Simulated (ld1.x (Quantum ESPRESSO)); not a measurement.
**Pseudopotential generation for Sb (Z = 51): PAW, LDA (PZ), scalar-relativistic.**

ld1.x (Quantum ESPRESSO) 7.5 was run on this input:

```
&input
   title='Sb', zed=51., rel=1, dft='PZ', iswitch=3,
   config='[Kr] 4d10 5s2 5p3 5d-2',
   nld=3, rlderiv=2.40, eminld=-3.0, emaxld=5.0, deld=0.02
 /
 &inputp
   pseudotype=3, lpaw=.true., tm=.true., lloc=-1, rcloc=1.65,
   nlcc=.true., new_core_ps=.true.,
   which_augfun='PSQ', rmatch_augfun_nc=.true.,
   file_pseudopw='Sb.UPF', file_wfcaegen='ae.wfc', file_wfcncgen='nc.wfc', file_beta='beta', file_chi='chi', file_wfcusgen='us.wfc'
 /
6
5S  1  0   2.00   0.00  1.55  2.00  0.0
5S  1  0   0.00  -0.55  1.55  2.00  0.0
5P  2  1   3.00   0.00  1.80  2.20  0.0
5P  2  1   0.00   4.85  1.80  2.20  0.0
5D  3  2  -2.00   0.35  1.60  1.75  0.0
5D  3  2  -2.00   0.85  1.60  1.75  0.0
 &test
   configts(1)='5s2 5p3'
 /
```

Command:

```bash
ld1.x < Sb.in > Sb.out
```

The program printed (shortened: banner, matrices, multipoles, cross overlaps and the repeated all-electron block are left out):

```
Program LD1 v.7.5
     --------------------------- All-electron run ----------------------------

     Sb
     scalar relativistic calculation

     atomic number is 51.00
     dft =PZ   lsd =0 sic =0 latt =0  beta=0.20 tr2=1.0E-14
     Exchange-correlation= PZ
                           (   1   1   0   0   0   0   0)
     mesh =1243 r(mesh) =  98.80758 a.u. xmin = -7.00 dx = 0.01250
     1 Ry =  13.60569312 eV, c = 137.03599908

     n l     nl                  e(Ry)          e(Ha)          e(eV)
     1 0     1S 1( 2.00)     -2224.8649     -1112.4325    -30270.8293
     2 0     2S 1( 2.00)      -338.6284      -169.3142     -4607.2746
     2 1     2P 1( 6.00)      -304.1831      -152.0916     -4138.6221
     3 0     3S 1( 2.00)       -66.3504       -33.1752      -902.7430
     3 1     3P 1( 6.00)       -55.1211       -27.5606      -749.9614
     4 0     4S 1( 2.00)       -10.9139        -5.4569      -148.4905
     4 1     4P 1( 6.00)        -7.4675        -3.7337      -101.6004
     3 2     3D 1(10.00)       -37.9345       -18.9673      -516.1256
     4 2     4D 1(10.00)        -2.4660        -1.2330       -33.5520
     5 0     5S 1( 2.00)        -0.9620        -0.4810       -13.0887
     5 1     5P 1( 3.00)        -0.3674        -0.1837        -4.9986

     final scf error:  8.4E-15 reached in  36 iterations

     Etot =  -12951.934048 Ry,   -6475.967024 Ha, -176220.040001 eV

     Ekin =   13543.041591 Ry,    6771.520796 Ha,  184262.467844 eV
     Encl =  -31335.967830 Ry,  -15667.983915 Ha, -426347.562012 eV
     Eh   =    5170.137657 Ry,    2585.068829 Ha,   70343.306368 eV
     Exc  =    -329.145466 Ry,    -164.572733 Ha,   -4478.252201 eV

     normalization and overlap integrals

     s(1S/1S) =  1.000000  <r> =   0.0284  <r2> =    0.0011  r(max) =   0.0184
     s(2S/2S) =  1.000000  <r> =   0.1227  <r2> =    0.0178  r(max) =   0.1034
     s(2P/2P) =  1.000000  <r> =   0.1072  <r2> =    0.0140  r(max) =   0.0826
     s(3S/3S) =  1.000000  <r> =   0.3311  <r2> =    0.1253  r(max) =   0.2991
     s(3P/3P) =  1.000000  <r> =   0.3292  <r2> =    0.1257  r(max) =   0.2954
     s(4S/4S) =  1.000000  <r> =   0.7907  <r2> =    0.7075  r(max) =   0.7266
     s(4P/4P) =  1.000000  <r> =   0.8524  <r2> =    0.8302  r(max) =   0.7639
     s(3D/3D) =  1.000000  <r> =   0.3056  <r2> =    0.1108  r(max) =   0.2449
     s(4D/4D) =  1.000000  <r> =   1.0318  <r2> =    1.2597  r(max) =   0.8442
     s(5S/5S) =  1.000000  <r> =   2.2156  <r2> =    5.5952  r(max) =   1.8789
     s(5P/5P) =  1.000000  <r> =   2.9038  <r2> =    9.8247  r(max) =   2.3237

     ------------------------ End of All-electron run ------------------------

     --------------------- Generating PAW atomic setup --------------------

      Generating local potential from pseudized AE potential:
      Matching radius rcloc =   1.6500

      Local pseudo, rcloc= 1.638 Estimated cut-off energy=     9.30 Ry

      Computing core charge for nlcc:

       r > 1.62 : true rho core
      Core charge pseudized with two Bessel functions
      Integrated core pseudo-charge :  14.41
      Wfc-us  5S rcutus= 2.000  Estimated cut-off energy=    11.38 Ry
      Wfc-us  5S rcutus= 2.000  Estimated cut-off energy=    12.02 Ry
      Wfc-us  5P rcutus= 2.210  Estimated cut-off energy=    15.15 Ry
      Wfc-us  5P rcutus= 2.210  Estimated cut-off energy=    29.11 Ry
      Wfc-us  5D rcutus= 1.765  Estimated cut-off energy=    68.70 Ry
      Wfc-us  5D rcutus= 1.765  Estimated cut-off energy=    69.43 Ry

     Required augmentation: PSQ   radius:    2.200000

     Q pseudized with Bessel functions
     Expected ecutrho=     167.5215 due to l1=  1   l2=  2

     Estimated PAW energy = -336.266200 Ryd

     ------------------- End of pseudopotential generation -------------------

     Computing logarithmic derivative in   2.39754
     Computing logarithmic derivative in   2.39754
     Computing the partial wave expansion
     R is outside the sphere for l=    0 j= 0.00
     R is outside the sphere for l=    0 j= 0.00
     R is outside the sphere for l=    1 j= 0.00
     R is outside the sphere for l=    1 j= 0.00
     R is outside the sphere for l=    2 j= 0.00
     R is outside the sphere for l=    2 j= 0.00

     ---------------------- Testing the pseudopotential ----------------------

     Sb
     scalar relativistic calculation

     atomic number is 51.00   valence charge is  5.00
     dft = SLA  PZ   NOGX NOGC   lsd =0 sic =0 latt =0  beta=0.20 tr2=1.0E-14
     mesh =1243 r(mesh) =  98.80758 xmin = -7.00 dx = 0.01250

     n l     nl             e AE (Ry)        e PS (Ry)    De AE-PS (Ry)
     1 0     5S   1( 2.00)       -0.96200       -0.96200        0.00000
     2 1     5P   1( 3.00)       -0.36739       -0.36739        0.00000

     eps = 1.2E-15  iter =  4

     Etot =  -12951.934048 Ry,   -6475.967024 Ha, -176220.040001 eV
     Etotps =  -336.266210 Ry,    -168.133105 Ha,   -4575.134855 eV

     Ekin =      24.777473 Ry,      12.388737 Ha,     337.114694 eV
     Encl =     -40.530449 Ry,     -20.265225 Ha,    -551.444857 eV
     Ehrt =       8.632230 Ry,       4.316115 Ha,     117.447472 eV
     Ecxc =    -329.145463 Ry,    -164.572732 Ha,   -4478.252164 eV
     (Ecc =     -24.226812 Ry,     -12.113406 Ha,    -329.622563 eV)

     ---------------------- End of pseudopotential test ----------------------
```

Note: ghost states, extra bound levels that the all-electron valence spectrum of the same l lacks: d at -34.5 eV, s at -15.4 eV. A true bound ghost makes a file unfit for plane-wave use.

Generation and configuration tests took about 1.4 s on one core of a shared server CPU.

Transferability test of the new file with ld1.x, input:

```
&input
   title='Sb', zed=51., rel=1, dft='PZ', iswitch=2,
   config='[Kr] 4d10 5s2 5p3 5d-2'
 /
 &test
   file_pseudo='Sb.UPF', nconf=10,
   configts(1)='5s2 5p3',
   configts(2)='5s2 5p2',
   configts(3)='5s2 5p1',
   configts(4)='5s2 5p0',
   configts(5)='5s2 5p2.5',
   configts(6)='5s1 5p3',
   configts(7)='5s1 5p4',
   configts(8)='5s1 5p0',
   configts(9)='5s2 5p3', lsdts(9)=1,
   configts(10)='5s2 5p2', lsdts(10)=1
 /
```

```bash
ld1.x < Sb.test.in > Sb.test.out
```

Pseudopotential blocks of its output, shortened (energy terms left out):

```
     ---------------------- Testing the pseudopotential ----------------------

     n l     nl             e AE (Ry)        e PS (Ry)    De AE-PS (Ry)
     1 0     5S   1( 2.00)       -0.96200       -0.96200        0.00000
     2 1     5P   1( 3.00)       -0.36739       -0.36739        0.00000

     eps = 1.2E-15  iter =  4

     Etot =  -12951.934048 Ry,   -6475.967024 Ha, -176220.040001 eV
     Etotps =  -336.266210 Ry,    -168.133105 Ha,   -4575.134855 eV

     ---------------------- End of pseudopotential test ----------------------
```

The test run then stopped with an error in new_paw_hamiltonian: “negative rho”.
